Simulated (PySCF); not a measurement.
This PySCF input asks for the NMR shieldings of Cu(IH)Cl (SMILES [Cl][Cu]<-[c-]1[nH]cc[nH+]1); the geometry comes from PBE0-D3(BJ)/def2-SVP.

```python
import basis_set_exchange as bse
import numpy as np
from pyscf import gto, dft
from pyscf.prop import nmr

atoms = """
Cu   -0.004164   -0.018691   -2.534444
C     0.014221   -0.017816   -0.648705
N    -0.805683    0.650982    0.195052
C    -0.508742    0.423989    1.520859
C     0.547344   -0.430915    1.524502
N     0.837420   -0.675755    0.199942
H    -1.546478    1.252956   -0.139963
H    -1.060319    0.874824    2.340527
H     1.102392   -0.872276    2.346856
H     1.578608   -1.279775   -0.130253
Cl   -0.056539    0.006977   -4.643483
"""
names = {"Cu": "pcSseg-2", "C": "pcSseg-1", "N": "pcSseg-1", "H": "pcSseg-1", "Cl": "pcSseg-1"}
basis = {el: gto.basis.parse(bse.get_basis(n, elements=[el], fmt="nwchem")) for el, n in names.items()}
mol = gto.M(atom=atoms, basis=basis, charge=0, verbose=0)
mf = dft.RKS(mol, xc="B3LYP")
mf.grids.level = 2
mf.grids.alignment = dft.numint.BLKSIZE   # the property module wants whole blocks of grid points
mf.conv_tol = 1e-9
mf.kernel()

calc = nmr.RKS(mf)   # GIAO
C = mf.mo_coeff
Co = C[:, mf.mo_occ > 0]
resp = mf.gen_response(singlet=True, hermi=2)
def vind(x):   # induced exchange potential for any number of trial vectors
    d = np.einsum("pi,xij,qj->xpq", C, 2 * x.reshape(-1, C.shape[1], Co.shape[1]), Co, optimize=True)
    return np.einsum("xpq,pi,qj->xij", resp(d - d.transpose(0, 2, 1)), C, Co, optimize=True).ravel()
mo1, _ = nmr.rhf.solve_mo1(calc, with_cphf=vind)
sigma = calc.kernel(mo1)
for i, s in enumerate(sigma):   # ppm
    w = np.linalg.eigvalsh((s + s.T) / 2)
    print("%2d %-2s iso %8.1f  s11 %8.1f  s22 %8.1f  s33 %8.1f" % (i, mol.atom_pure_symbol(i), w.mean(), *w))
```

Q: Give the expected output.

A: 
```
 0 Cu iso    881.5  s11    133.7  s22    297.4  s33   2213.4
 1 C  iso     -3.1  s11   -147.8  s22      6.5  s33    132.1
 2 N  iso     57.6  s11    -67.8  s22     87.5  s33    153.0
 3 C  iso     58.5  s11    -21.9  s22     57.2  s33    140.0
 4 C  iso     58.5  s11    -21.8  s22     57.4  s33    139.9
 5 N  iso     58.0  s11    -66.7  s22     87.5  s33    153.3
 6 H  iso     22.9  s11     16.5  s22     25.2  s33     26.9
 7 H  iso     24.5  s11     21.8  s22     25.0  s33     26.8
 8 H  iso     24.5  s11     21.8  s22     25.0  s33     26.8
 9 H  iso     22.9  s11     16.5  s22     25.2  s33     27.0
10 Cl iso   1074.7  s11   1046.7  s22   1049.1  s33   1128.3
```

These numbers come from an equivalent density-fitted implementation of the same equations, which agrees with the script to about 0.01 ppm for H and up to a few tenths of a ppm for heavy atoms, so last digits may differ.

Q: Turn these shieldings into chemical shifts. References, each an isolated molecule treated in the same way: ¹³C (179.24 ppm) and ¹H (31.38 ppm) against TMS; ¹⁵N (263.54 ppm) against NH3; ³⁵Cl (930.46 ppm) vs HCl.

A: Averaging equivalent atoms: C 1: 182.3; C 3/4: 120.7; N 2/5: 205.7; H 6/9: 8.50; H 7/8: 6.88; Cl 10: -144 ppm. No reference was computed at this level for Cu. Experimental scales use liquid or dissolved standards, which lie at an offset from isolated NH3 (liquid NH3: subtract about 20 ppm). Unscaled 15N shifts of sp2 nitrogen come out 20 to 40 ppm too high even then.

Size and cost of the density-fitted run: 202 basis functions, 28 s wall time on 1 thread of an Arm Neoverse V1, shared host; peak memory 1.1 GiB.
